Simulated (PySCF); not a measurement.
input.py for FrH

File input.py (PySCF 2.14):

```python
from pyscf import gto, scf

mol = gto.M(
    atom='Fr 0 0 0; H 0 0 2.525',
    basis='cc-pvdz-dk',
    charge=0,
    spin=0,
    verbose=4,
)
mf = scf.UHF(mol)
mf = mf.sfx2c1e()
mf.kernel()
mf.dip_moment()
print('orbital energies (hartree):', [e[max(0, n-3):n+3].round(4) for e, n in zip(mf.mo_energy, mol.nelec)])
```

```bash
$ python input.py
```

It prints (some set-up lines and the per-cycle HOMO/LUMO lines with their warnings removed):

```
PySCF version 2.14.0

[INPUT] Symbol           X                Y                Z      unit          X                Y                Z       unit  Magmom
[INPUT]  1 Fr     0.000000000000   0.000000000000   0.000000000000 AA    0.000000000000   0.000000000000   0.000000000000 Bohr   0.0
[INPUT]  2 H      0.000000000000   0.000000000000   2.525000000000 AA    0.000000000000   0.000000000000   4.771558464527 Bohr   0.0

nuclear repulsion = 18.2330365742733
number of shells = 12
number of NR pGTOs = 349
number of NR cGTOs = 66
basis = cc-pvdz-dk
ecp = {}

******** <class 'pyscf.x2c.sfx2c1e.sfX2C1eUHF'> ********
method = sfX2C1eUHF
initial guess = minao
damping factor = 0
level_shift factor = 0
DIIS = <class 'pyscf.scf.diis.CDIIS'>
SCF conv_tol = 1e-09
SCF max_cycles = 50
number electrons alpha = 44  beta = 44

******** <class 'pyscf.x2c.sfx2c1e.SpinFreeX2CHelper'> ********
approx = 1e
xuncontract = 1
init E= -24265.532049991
cycle= 1 E= -24265.7975735818  delta_E= -0.266  |g|= 0.116  |ddm|= 0.912
cycle= 2 E= -24265.8152127697  delta_E= -0.0176  |g|= 0.0133  |ddm|= 0.703
cycle= 3 E= -24265.8156256205  delta_E= -0.000413  |g|= 0.00392  |ddm|= 0.12
cycle= 4 E= -24265.8156938279  delta_E= -6.82e-05  |g|= 0.00108  |ddm|= 0.0629
cycle= 5 E= -24265.8157016945  delta_E= -7.87e-06  |g|= 0.000266  |ddm|= 0.018
cycle= 6 E= -24265.8157021178  delta_E= -4.23e-07  |g|= 4.03e-05  |ddm|= 0.005
cycle= 7 E= -24265.8157021261  delta_E= -8.33e-09  |g|= 1.85e-05  |ddm|= 0.000979
cycle= 8 E= -24265.8157021282  delta_E= -2.04e-09  |g|= 1.53e-05  |ddm|= 0.000219
cycle= 9 E= -24265.8157021314  delta_E= -3.25e-09  |g|= 9.72e-06  |ddm|= 0.000421
cycle= 10 E= -24265.8157021334  delta_E= -2e-09  |g|= 1.05e-06  |ddm|= 0.000627
cycle= 11 E= -24265.8157021334  delta_E= 1.46e-11  |g|= 2.75e-07  |ddm|= 2.36e-05
Extra cycle  E= -24265.8157021334  delta_E= -7.28e-12  |g|= 1.48e-07  |ddm|= 3.75e-06
converged SCF energy = -24265.8157021334  <S^2> = 7.3470119e-12  2S+1 = 1
Dipole moment(X, Y, Z, Debye):  0.00000,  0.00000, -9.03387
orbital energies (hartree): [array([-0.6135, -0.6068, -0.2223, -0.0012,  0.014 ,  0.014 ]), array([-0.6135, -0.6068, -0.2223, -0.0012,  0.014 ,  0.014 ])]
```

In short: E(SCF) = -24265.815702 Eh, 11 cycles, μz(SCF) = -9.03 D.

Wall time 24 s on one thread of a shared host.

The bond length is a typed value, not an optimised one. No search for the lowest solution was made.
